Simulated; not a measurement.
Results of a calculation; reference values are marked as such.
All-electron atom: Rf4+ in [Rn] 5f13 7s1 (not the ground configuration). Code: a radial shooting solver on a logarithmic mesh with Libxc functionals. Model: scalar-relativistic Kohn-Sham, BLYP, spin-polarised, spherical densities, finite nucleus; open shells are filled with parallel spins first (spin-orbit coupling, left out, can overturn this in heavy ions); Fermi nuclear charge, rms radius 5.95 fm (estimated from 0.836 A^(1/3) + 0.57 fm).

Normalised radial functions P(r) = r R(r), r in bohr:

| r | 5f up |
|---|---|
| 0.001934 | 0.0000 |
| 0.003075 | 0.0000 |
| 0.004852 | 0.0000 |
| 0.007717 | 0.0001 |
| 0.01227 | 0.0007 |
| 0.01936 | 0.0033 |
| 0.0308 | 0.0152 |
| 0.04898 | 0.0608 |
| 0.07728 | 0.1931 |
| 0.1229 | 0.4529 |
| 0.1955 | 0.6249 |
| 0.3084 | 0.2035 |
| 0.4905 | -0.7492 |
| 0.7801 | -1.1430 |
| 1.231 | -0.7264 |
| 1.958 | -0.2360 |
| 3.113 | -0.0332 |
| 4.912 | -0.0012 |
| 7.812 | 0.0000 |

5f up: eigenvalue -64.373 eV, 1 radial node at r = 0.343 bohr, <r> = 0.909 bohr, 90 % of the charge inside 1.41 bohr.

Time and hardware: the run behind this took 0.46 s on one thread (processor not recorded).
